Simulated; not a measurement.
Problem. Ac, 89 electrons, occupied as [Rn] 6d1 7s2. Method: Dirac Kohn-Sham, LDA (Slater exchange, VWN5 correlation), spin-unpolarised, spherical densities, point nucleus; open shells fill j = l - 1/2 first; computed with a radial shooting solver on a logarithmic mesh with Libxc functionals. Some entries of the table are withheld. Estimate them.

orbital  occ.  eigenvalue (hartree)  r(max) (bohr)  <r^2> (bohr^2)
1s1/2       2             -3925.223       0.008608       0.0002871
2s1/2       2             -723.8818        0.05103        0.004255
2p1/2       2             -697.3090        0.03672        0.002952
2p3/2       4             -577.9453        0.04528        0.004122
3s1/2       2             -180.4482         0.1439         0.02753
3p1/2       2             -168.3855         0.1334         0.02481
3p3/2       4             -141.1334         0.1505         0.03100
3d3/2       4             -121.7812         0.1160         0.02336
3d5/2       6             -116.1577         0.1206         0.02501
4s1/2       2             -44.78613         0.3209          0.1289
4p1/2       2                   (1)         0.3172          0.1291
4p3/2       4                   (2)         0.3510          0.1578
4d3/2       4             -23.79854         0.3394          0.1589
4d5/2       6             -22.50303         0.3492          0.1682
4f5/2       6             -11.18608            (3)          0.1666
4f7/2       8             -10.85975            (4)          0.1715
5s1/2       2              -9.60934         0.6745          0.5708
5p1/2       2              -7.58456         0.6970          0.6277
5p3/2       4              -6.00563         0.7699          0.7705
5d3/2       4              -3.06045         0.8443           1.017
5d5/2       6              -2.83247         0.8692           1.082
6s1/2       2              -1.48639          1.462           2.864
6p1/2       2              -0.92433          1.609           3.677
6p3/2       4              -0.67501          1.808           4.749
7s1/2       2              -0.14825          3.734           21.08
6d3/2       1              -0.09307          2.605           14.16
6d5/2       0              -0.07920          2.738           15.95

Solution. 
(1) 4p1/2 eigenvalue (hartree): -39.41590
(2) 4p3/2 eigenvalue (hartree): -32.42516
(3) 4f5/2 r(max) (bohr): 0.2996
(4) 4f7/2 r(max) (bohr): 0.3039

Timing: the run behind this took 0.19 s (wall time) on one thread (processor not recorded).
